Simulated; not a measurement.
Reactions of `CSB(C)O`.

Gas-phase electronic energies from the program, PBE0-D4/def2-TZVP geometries. CCSD(T)/CBS adds triple-zeta CCSD(T) − MP2 to the extrapolated MP2 energy (def2 sets, frozen cores). This one scheme is used for every species, atoms too. No spin–orbit coupling; open shells (•) take unrestricted orbitals. Spin–orbit coupling would lower the free atoms: a little for B, C, O, S. For Br outer-core shells are correlated without core-valence functions, so the limit isn't a true one: a few kJ/mol of doubt a bond, and 10 to 20 or more in all where bonds break to atoms. Scalar relativity is left out up to krypton. One conformer a species, not always the lowest.

(1) Order these by ΔE at CCSD(T)/CBS, lowest first. (Best estimate.)
A. `CSB(C)O` + NH₃ → `CB(N)O` + CH₃SH
B. `CSB(C)O` → `COBCS`
C. `CSB(C)O` + H₂ → `CSBO` + CH₄
D. `CSB(C)O` → `COB(C)S`
E. `CSB(C)O` → B• + 2 C• + 7 H• + O• + S•
F. `CSB(C)O` + CH₄ → `CSB(C)C` + H₂O
G. `CSB(C)O` + HBr → `CSB(C)Br` + H₂O
H. `CSB(C)O` → `CCB(O)S`

Largest T1 diagnostic: 0.014, for B•.

## Answers

(1) A (-0.34 eV), C (-0.18 eV), H (-0.02 eV), G (+0.26 eV), D (+0.40 eV), F (+1.21 eV), B (+1.71 eV), E (+48.55 eV).

Wall-clock times of runs on species here (2 to 14 atoms): PBE0-D4/def2-TZVP relaxation (14 runs), 0.15 to 84 s each; PBE0-D4/def2-TZVP vibrational analysis (12 runs), 0.15 s to 5.2 min each. They ran on 2 to 4 threads of various AMD EPYC, Arm Neoverse and Intel Xeon processors (where recorded). Some hosts were shared with other jobs. The program was a development build.
